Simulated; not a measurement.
Input (HF/def2-TZVP):

Input:
```yaml
crystal:
  periodic: [false, false, false]
  atoms:
    - {symbol: Li, position_ang: [-0.00000000, -0.00000000, -1.71462722]}
    - {symbol: Cl, position_ang: [0.00000000, 0.00000000, 0.30258127]}
basis:
  gaussian:
    orbitals: def2-TZVP
hamiltonian:
  xc: {name: HF}
relax: {f_tol: 0.003, max_steps: 100}
```

Output:

```
WARN dft: RAYON_NUM_THREADS=1 ignored (pool sized by the plan → 1); use --threads N
Functional definition: HF
integrals: 0.01 GiB planned
404 factors; integrals over basis functions are off by at most 1.7e-4 eV
mean field: 0.07 GiB planned
mean field evaluation 1: about -12708.0202 eV, gradient 1.6e1 eV
mean field evaluation 2: about -12708.0202 eV, gradient 1.6e1 eV
mean field evaluation 4: about -12708.8094 eV, gradient 6.2e-1 eV
mean field evaluation 8: about -12708.8110 eV, gradient 4.1e-4 eV
mean field -12708.81098770 eV, -467.0401894564 hartree, gradient 7.7e-6 eV, S^2 0.000000; 0 other end points of the search recorded, 0 dependent functions left out
the calculation of the forces begins
reference -12708.81098770 eV, -467.0401894564 hartree; 10, 10 occupied and 41, 41 virtual orbitals, 404 factors
relax step   1: F+E_penalty+E_count = -12708.81098770 eV  Δ(F+E_penalty+E_count) = +0.000e0 eV  max|allowed force component| = 1.425e-1 eV/Å  Δτ_max = 0.0000 Å  (25 SCF iters, accepted)
these checks for a lower state are left out or cut short: starts, cluster_reference, orbital_swaps, neighbouring_geometries, increment
integrals: 0.01 GiB planned
404 factors; integrals over basis functions are off by at most 1.7e-4 eV
mean field: 0.07 GiB planned
mean field evaluation 16: about -12708.8118 eV, gradient 1.5e-5 eV
mean field -12708.81178698 eV, -467.0402188295 hartree, gradient 1.6e-5 eV, S^2 0.000000; 0 other end points of the search recorded, 0 dependent functions left out
the calculation of the forces begins
reference -12708.81178698 eV, -467.0402188295 hartree; 10, 10 occupied and 41, 41 virtual orbitals, 404 factors
relax step   2: F+E_penalty+E_count = -12708.81178698 eV  Δ(F+E_penalty+E_count) = -7.993e-4 eV  max|allowed force component| = 7.178e-2 eV/Å  Δτ_max = 0.0037 Å  (20 SCF iters, accepted)
these checks for a lower state are left out or cut short: starts, cluster_reference, orbital_swaps, neighbouring_geometries, increment
integrals: 0.01 GiB planned
404 factors; integrals over basis functions are off by at most 1.7e-4 eV
mean field: 0.07 GiB planned
mean field -12708.81206604 eV, -467.0402290847 hartree, gradient 1.6e-5 eV, S^2 0.000000; 0 other end points of the search recorded, 0 dependent functions left out
the calculation of the forces begins
reference -12708.81206604 eV, -467.0402290847 hartree; 10, 10 occupied and 41, 41 virtual orbitals, 404 factors
relax step   3: F+E_penalty+E_count = -12708.81206604 eV  Δ(F+E_penalty+E_count) = -2.791e-4 eV  max|allowed force component| = 1.025e-3 eV/Å  Δτ_max = 0.0039 Å  (20 SCF iters, accepted)
integrals: 0.01 GiB planned
404 factors; integrals over basis functions are off by at most 1.7e-4 eV
mean field: 0.07 GiB planned
mean field evaluation 32: about -12708.8120 eV, gradient 1.4e-1 eV
mean field -12708.81206604 eV, -467.0402290847 hartree, gradient 1.6e-5 eV, S^2 0.000000; 1 other end points of the search recorded, 0 dependent functions left out
the calculation of the forces begins
reference -12708.81206604 eV, -467.0402290847 hartree; 10, 10 occupied and 41, 41 virtual orbitals, 404 factors
Total energy: -12708.81206604 eV, -467.0402290847 hartree
Atom 0 at    -0.000000    -0.000000    -1.722215 Å, force     0.000000    -0.000000    -0.001025 eV/Å
Atom 1 at     0.000000     0.000000     0.310169 Å, force    -0.000000    -0.000000     0.001025 eV/Å
Dipole moment:    -0.000000     0.000000    -1.546156 e Å
```
